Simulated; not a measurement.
Start from `C[O][In]([CH3])[CH](C)C` and change one atom or group to get `C[O][In]([CH3])[O]C`.

PBE0-D4/def2-TZVP geometries, multiplicity 1. Each molecule was computed in one conformer, which needn't be the lowest.

Elements past krypton have def2 core potentials.

```
                                          property  `C[O][In]([CH3])[CH](C)C`
  size of the dipole moment (B3LYP/def2-TZVPP) / D                       2.33
           HOMO–LUMO gap (ωB97M-V/def2-TZVPP) / eV                       9.53
               HOMO–LUMO gap (PBE/def2-TZVPP) / eV                       3.88
                HOMO energy (PBE0/def2-TZVPP) / eV                      -6.81
              HOMO–LUMO gap (PBE0/def2-TZVPP) / eV                       6.01
size of the dipole moment (ωB97M-V/def2-TZVPP) / D                       2.39
```

(1) Give the same properties after the change, and the shifts. (An estimate is asked.)

## Answers

(1) Computed: 
```csv
property,`C[O][In]([CH3])[O]C`,shift
size of the dipole moment (B3LYP/def2-TZVPP) / D,0.89,-1.44
HOMO–LUMO gap (ωB97M-V/def2-TZVPP) / eV,10.07,0.54
HOMO–LUMO gap (PBE/def2-TZVPP) / eV,3.81,-0.07
HOMO energy (PBE0/def2-TZVPP) / eV,-7.15,-0.34
HOMO–LUMO gap (PBE0/def2-TZVPP) / eV,6.20,0.19
size of the dipole moment (ωB97M-V/def2-TZVPP) / D,0.90,-1.49
```

With PBE0 the HOMO falls by 0.34 eV and the LUMO falls by 0.15 eV, so the gap widens by about 0.19 eV. PBE moves the HOMO by -0.25 eV and ωB97M-V by -0.47 eV. Dipoles are sizes alone; their direction can turn.

B3LYP here is the variant with VWN-RPA as its local correlation; programs differ in this.

Positive LUMOs are unbound, so they and the gaps depend on the basis.

Wall times of runs on species here (15 to 20 atoms): PBE0-D4/def2-TZVPP single point (2 runs), 3 to 4.5 s each; B97M-V/def2-TZVPP single point (2 runs), 4.6 to 5.5 s each; wB97M-V/def2-TZVPP single point (2 runs), 11 to 18 s each; PBE0-D4/def2-TZVP relaxation (2 runs), 23 to 45 s each; PBE0-D4/def2-TZVP vibrational analysis, 5.5 min. They ran on one NVIDIA H100 GPU, with 2 threads of AMD EPYC 7R13. The hosts and some GPUs were shared, so the times are rough. The program was a development build.
